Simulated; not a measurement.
Reaction (redistribution): `CC[NH][GeH3]` + `[SiH3]C1=CO1` → `[GeH3][C]1=CO1` + `CCN[SiH3]`

Computed with an electronic-structure code on PBE0-D4/def2-TZVP structures; ΔE is electronic, products minus reactants. CCSD(T)/CBS adds triple-zeta CCSD(T) − MP2 to the extrapolated MP2 energy (def2 sets, frozen cores). Functionals use def2-TZVPP. For Ge outer-core shells are correlated without core-valence functions, which leaves a few kJ/mol of doubt a bond. Scalar relativity is left out up to krypton. One conformer a species, not always the lowest.

| level | ΔE (kJ/mol) |
| --- | --- |
| CAM-B3LYP-D4 | -25.9 |
| r2SCAN0 | -24.4 |
| SCS-MP2/def2-TZVPP | -27.0 |
| MP2/CBS(def2) | -25.6 |

(1) What does CCSD(T)/CBS give? (An estimate is asked.)

Largest T1 diagnostic among the species: 0.024, so the coupled-cluster value is less sure than usual.

## Answers

(1) Computed: -23.4 kJ/mol. The listed levels differ from it by -2.5, -1.0, -3.6, -2.2 kJ/mol.

At CCSD(T), def2-SVP lies +4.6 kJ/mol from the extrapolated value and def2-TZVPP −1.2 kJ/mol. From BLYP to BHLYP (50 % exact exchange), in def2-TZVPP and without D4, ΔE moves by −8.9 kJ/mol. Leaving LDA and LC-ωPBE aside and taking each functional with its dispersion term where it has one, the values, not all of them listed here, spread over 9.6 kJ/mol, from BHLYP-D4 to revPBE-D4. LDA lies −3.1 kJ/mol from PBE without D4.

CCSD(T)/CBS has its own doubt, a few kJ/mol and more with outer-core shells, so smaller differences from it don't rank the levels.

Wall times of runs on species here (8 to 13 atoms): LC-wPBE/def2-TZVPP single point (4 runs), 2.2 to 9.6 s each on 2 to 4 threads; PBE0-D4/def2-TZVP vibrational analysis (4 runs), 75 s to 5 min each on 2 to 4 threads, plus one NVIDIA H100 GPU for one of the runs. They ran on various AMD EPYC and Arm Neoverse processors. The hosts and some GPUs were shared, and the program was a development build.
